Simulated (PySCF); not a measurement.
Isomers of C6H12O, from PBE0-D3(BJ)/def2-SVP geometry optimisation, gas phase (PySCF). One conformer each, no zero-point energy, no frequencies.

Question: Which is lowest in electronic energy at this level?
A. `[OH:1][CH2:2][CH:3]1[CH2:4][CH2:5][CH2:6][CH2:7]1` with H–O1–C2–C3 175°, O1–C2–C3–C4 -62°, C2–C3–C4–C5 -165°, C3–C4–C5–C6 23°, C4–C5–C6–C7 2°, C5–C6–C7–C3 -27°: A = 5614, B = 1696, C = 1404 MHz, dipole 1.39 D
B. `[CH2:1]=[CH:2][O:3][CH2:4][CH2:5][CH2:6][CH3:7]` with C1–C2–O3–C4 0°, C2–O3–C4–C5 180°, O3–C4–C5–C6 180°, C4–C5–C6–C7 -179°: A = 10596, B = 930.7, C = 874.3 MHz, dipole 1.03 D
C. `[OH:1][CH:2]1[CH2:3][CH2:4][CH2:5][CH2:6][CH2:7]1` with H–O1–C2–C3 -63°, O1–C2–C3–C4 -179°, C2–C3–C4–C5 -55°, C3–C4–C5–C6 55°, C4–C5–C6–C7 -55°: A = 4313, B = 2232, C = 1620 MHz, dipole 1.64 D

Answer: C. That is `OC1CCCCC1`, 10.0 kcal/mol below the next.

| SMILES | mapped SMILES | E (Eh) | relative (kcal/mol) | relative (kJ/mol) | dipole (D) |
| --- | --- | --- | --- | --- | --- |
| OC1CCCCC1 | [OH:1][CH:2]1[CH2:3][CH2:4][CH2:5][CH2:6][CH2:7]1 | -310.52233 | 0.0 | 0.0 | 1.64 |
| OCC1CCCC1 | [OH:1][CH2:2][CH:3]1[CH2:4][CH2:5][CH2:6][CH2:7]1 | -310.50642 | 10.0 | 41.8 | 1.39 |
| C=COCCCC | [CH2:1]=[CH:2][O:3][CH2:4][CH2:5][CH2:6][CH3:7] | -310.47388 | 30.4 | 127.2 | 1.03 |

As drawn, the lowest has an O–H bond, which the highest lacks; the highest has a C=C bond outside aromatic rings, which the lowest lacks.

Cost: 3 timed runs behind this (PBE0-D3(BJ)/def2-SVP geometry optimisation; inputs of 19 atoms) took 63 s to 2 min of wall time each, on one thread (processor not recorded).
